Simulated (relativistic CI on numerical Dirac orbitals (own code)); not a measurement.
**Radial parameters of Og43+**

These numbers are calculated, not measured: Dirac-Coulomb-Breit CI, separate exchange-only KLI orbitals for each configuration, QED by a radiative potential, unscaled Slater integrals (own radial code, finite nucleus).

Slater integrals F^k, G^k are unscaled and averaged over j, outside the closed core [Kr] 4d10; ζ comes from projecting the Hamiltonian with its Breit term on Σ l·s of the shell.

- 4f¹⁴5s²5p⁶5d⁷: F^2(5d,5d) = 214030, F^4(5d,5d) = 148420, ζ(5d) = 171510 cm⁻¹; <r>(5d) = 0.4807, <r^2>(5d) = 0.2604 (bohr units).
- 4f¹⁴5s²5p⁶5d⁶5f: F^2(5d,5d) = 214040, F^4(5d,5d) = 148420, ζ(5d) = 171750, F^2(5d,5f) = 207290, F^4(5d,5f) = 142320, G^1(5d,5f) = 253420, G^3(5d,5f) = 164630, G^5(5d,5f) = 121250, ζ(5f) = 33235 cm⁻¹; <r>(5d) = 0.4806, <r^2>(5d) = 0.2603, <r>(5f) = 0.4983, <r^2>(5f) = 0.2817 (bohr units).
- 4f¹⁴5s²5p⁵5d⁸: ζ(5p) = 1.9045e+06, F^2(5d,5d) = 214110, F^4(5d,5d) = 148470, F^2(5p,5d) = 219310, G^1(5p,5d) = 263590, G^3(5p,5d) = 169300, ζ(5d) = 172220 cm⁻¹; <r>(5p) = 0.4403, <r^2>(5p) = 0.2185, <r>(5d) = 0.4805, <r^2>(5d) = 0.2602 (bohr units).

Give the Racah parameters of the d shell in 4f¹⁴5s²5p⁶5d⁷.

B = F²/49 − 5F⁴/441 = 2685 cm⁻¹ and C = 35F⁴/441 = 11779 cm⁻¹.

Averages of the first 10 configurations, taken without configuration mixing, which lowers the lowest level and can move excited configurations by several eV; other configurations of the list can lie among them:

```json
{"Configuration": "4f¹⁴5s²5p⁶5d⁷", "Parity": "even", "States": "120", "Average energy above the lowest level (eV)": "68.2"}
{"Configuration": "4f¹⁴5s²5p⁶5d⁶5f", "Parity": "odd", "States": "2940", "Average energy above the lowest level (eV)": "333.8"}
{"Configuration": "4f¹⁴5s²5p⁵5d⁸", "Parity": "odd", "States": "270", "Average energy above the lowest level (eV)": "418.8"}
{"Configuration": "4f¹⁴5s²5p⁶5d⁶5g", "Parity": "even", "States": "3780", "Average energy above the lowest level (eV)": "584.7"}
{"Configuration": "4f¹⁴5s²5p⁴5d⁹", "Parity": "even", "States": "150", "Average energy above the lowest level (eV)": "772.6"}
{"Configuration": "4f¹⁴5s²5p⁶5d⁶6s", "Parity": "even", "States": "420", "Average energy above the lowest level (eV)": "393.6"}
{"Configuration": "4f¹⁴5s5p⁶5d⁸", "Parity": "even", "States": "90", "Average energy above the lowest level (eV)": "787.5"}
{"Configuration": "4f¹⁴5s²5p⁶5d⁵5f6s", "Parity": "odd", "States": "7056", "Average energy above the lowest level (eV)": "660.5"}
{"Configuration": "4f¹⁴5s²5p⁶5d⁵6s²", "Parity": "even", "States": "252", "Average energy above the lowest level (eV)": "723.5"}
{"Configuration": "4f¹⁴5s²5p⁶5d⁶6p", "Parity": "odd", "States": "1260", "Average energy above the lowest level (eV)": "558.8"}
```

Time and hardware: the run behind this took 1.8 s on one thread (processor not recorded).
